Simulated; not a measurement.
Geometry (Å), basis def2-TZVP:
```xyz
2

Y      0.00000     0.00000    -1.21211
Br     0.00000     0.00000     1.35063
```

Output of a run of the program:

```
Functional definition: HF
these checks for a lower state are left out or cut short: cluster_reference
integrals: 0.04 GiB planned
712 factors; integrals over basis functions are off by at most 2.9e-4 eV
mean field: 0.20 GiB planned
mean field evaluation 1: about -71030.1010 eV, gradient 1.5e1 eV
mean field evaluation 2: about -71030.1473 eV, gradient 1.5e1 eV
mean field evaluation 4: about -71031.2728 eV, gradient 1.6e0 eV
mean field evaluation 8: about -71031.3075 eV, gradient 3.4e-1 eV
mean field evaluation 16: about -71031.3114 eV, gradient 2.2e-6 eV
mean field -71031.31138153 eV, -2610.3525465190 hartree, gradient 2.2e-6 eV, S^2 0.000000; 0 other end points of the search recorded, 0 dependent functions left out; unrestricted orbitals would lower it
18 core orbitals not correlated
reference -71031.31138153 eV, -2610.3525465190 hartree; 5, 5 occupied and 65, 65 virtual orbitals, 712 factors
densities: 0.15 GiB planned
second order -5.53072830 eV of doubles, -0.00000000 eV of singles
the calculation of the forces begins
relax step   1: F+E_penalty+E_count = -71036.84210983 eV  Δ(F+E_penalty+E_count) = +0.000e0 eV  max|allowed force component| = 3.505e-1 eV/Å  Δτ_max = 0.0000 Å  (54 SCF iters, accepted)
these checks for a lower state are left out or cut short: starts, cluster_reference, orbital_swaps, neighbouring_geometries, increment
integrals: 0.04 GiB planned
712 factors; integrals over basis functions are off by at most 2.9e-4 eV
mean field: 0.20 GiB planned
mean field -71031.32900593 eV, -2610.3531942040 hartree, gradient 9.0e-7 eV, S^2 0.000000; 0 other end points of the search recorded, 0 dependent functions left out; unrestricted orbitals would lower it
18 core orbitals not correlated
reference -71031.32900593 eV, -2610.3531942040 hartree; 5, 5 occupied and 65, 65 virtual orbitals, 712 factors
densities: 0.15 GiB planned
second order -5.51659725 eV of doubles, -0.00000000 eV of singles
the calculation of the forces begins
mean field evaluation 32: about -71031.2532 eV, gradient 8.7e-1 eV
relax step   2: F+E_penalty+E_count = -71036.84560318 eV  Δ(F+E_penalty+E_count) = -3.493e-3 eV  max|allowed force component| = 1.966e-1 eV/Å  Δτ_max = 0.0256 Å  (60 SCF iters, accepted)
these checks for a lower state are left out or cut short: starts, cluster_reference, orbital_swaps, neighbouring_geometries, increment
integrals: 0.04 GiB planned
712 factors; integrals over basis functions are off by at most 2.9e-4 eV
mean field: 0.20 GiB planned
mean field -71031.32601605 eV, -2610.3530843279 hartree, gradient 9.2e-7 eV, S^2 0.000000; 0 other end points of the search recorded, 0 dependent functions left out; unrestricted orbitals would lower it
18 core orbitals not correlated
reference -71031.32601605 eV, -2610.3530843279 hartree; 5, 5 occupied and 65, 65 virtual orbitals, 712 factors
densities: 0.15 GiB planned
second order -5.52152981 eV of doubles, -0.00000000 eV of singles
the calculation of the forces begins
relax step   3: F+E_penalty+E_count = -71036.84754586 eV  Δ(F+E_penalty+E_count) = -1.943e-3 eV  max|allowed force component| = 1.213e-2 eV/Å  Δτ_max = 0.0092 Å  (61 SCF iters, accepted)
these checks for a lower state are left out or cut short: starts, cluster_reference, orbital_swaps, neighbouring_geometries, increment
integrals: 0.04 GiB planned
712 factors; integrals over basis functions are off by at most 2.9e-4 eV
mean field: 0.20 GiB planned
mean field -71031.32570776 eV, -2610.3530729985 hartree, gradient 7.0e-6 eV, S^2 0.000000; 0 other end points of the search recorded, 0 dependent functions left out; unrestricted orbitals would lower it
18 core orbitals not correlated
reference -71031.32570776 eV, -2610.3530729985 hartree; 5, 5 occupied and 65, 65 virtual orbitals, 712 factors
densities: 0.15 GiB planned
second order -5.52184518 eV of doubles, -0.00000000 eV of singles
the calculation of the forces begins
relax step   4: F+E_penalty+E_count = -71036.84755295 eV  Δ(F+E_penalty+E_count) = -7.085e-6 eV  max|allowed force component| = 9.665e-5 eV/Å  Δτ_max = 0.0006 Å  (44 SCF iters, accepted)
these checks for a lower state are left out or cut short: cluster_reference
integrals: 0.04 GiB planned
712 factors; integrals over basis functions are off by at most 2.9e-4 eV
mean field: 0.20 GiB planned
mean field evaluation 64: about -71031.3065 eV, gradient 7.2e-1 eV
mean field -71031.32570776 eV, -2610.3530729985 hartree, gradient 7.0e-6 eV, S^2 0.000000; 1 other end points of the search recorded, 0 dependent functions left out; unrestricted orbitals would lower it
18 core orbitals not correlated
reference -71031.32570776 eV, -2610.3530729985 hartree; 5, 5 occupied and 65, 65 virtual orbitals, 712 factors
densities: 0.15 GiB planned
second order -5.52184518 eV of doubles, -0.00000000 eV of singles
the calculation of the forces begins
Total energy: -71036.84755295 eV, -2610.5559970661 hartree
Atom 0 at     0.000000     0.000000    -1.227955 Å, force    -0.000000    -0.000000     0.000097 eV/Å
Atom 1 at    -0.000000    -0.000000     1.366481 Å, force     0.000000     0.000000    -0.000097 eV/Å
Dipole moment:    -0.000000     0.000000    -0.588684 e Å
Checks for a lower state left out: cluster_reference
```

Q: Write an input that produces this run.

A: One answer among several that fit: 
Input:
```yaml
crystal:
  periodic: [false, false, false]
  atoms:
    - {symbol: Y, position_ang: [-0.00000000, -0.00000000, -1.21210621]}
    - {symbol: Br, position_ang: [0.00000000, 0.00000000, 1.35063264]}
basis:
  gaussian:
    orbitals: def2-TZVP
magnetization: {spin_polarized: false}
correlation: {method: mp2, electrons: outside_noble_gas}
relax: {f_tol: 0.003, max_steps: 100}
```
